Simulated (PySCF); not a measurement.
The multiplicity was assumed; other spin states weren't computed.

B3LYP has the VWN-RPA correlation part, as in Gaussian. 

```xyz
10

Al     0.9602     0.9558     0.9508
Al     0.9510    -0.9576    -0.9583
Al    -0.9585     0.9555    -0.9530
Al    -0.9528    -0.9537     0.9604
O      2.0502    -0.0019    -0.0080
O      0.0019     2.0503    -0.0023
O      0.0080     0.0023     2.0502
O     -2.0502     0.0019     0.0080
O     -0.0019    -2.0502     0.0023
O     -0.0080    -0.0023    -2.0502
```

Charge 0, multiplicity 1.

Task: Give the Mulliken and meta-Löwdin atomic charges from B3LYP-D3(BJ)/def2-SVP run with PySCF.

Result: 
| atom | Mulliken (e) | meta-Löwdin (e) |
|---|---|---|
| Al1 | 0.92 | 1.21 |
| Al2 | 0.92 | 1.21 |
| Al3 | 0.92 | 1.21 |
| Al4 | 0.92 | 1.21 |
| O5 | -0.62 | -0.81 |
| O6 | -0.62 | -0.81 |
| O7 | -0.62 | -0.81 |
| O8 | -0.62 | -0.81 |
| O9 | -0.62 | -0.81 |
| O10 | -0.62 | -0.81 |
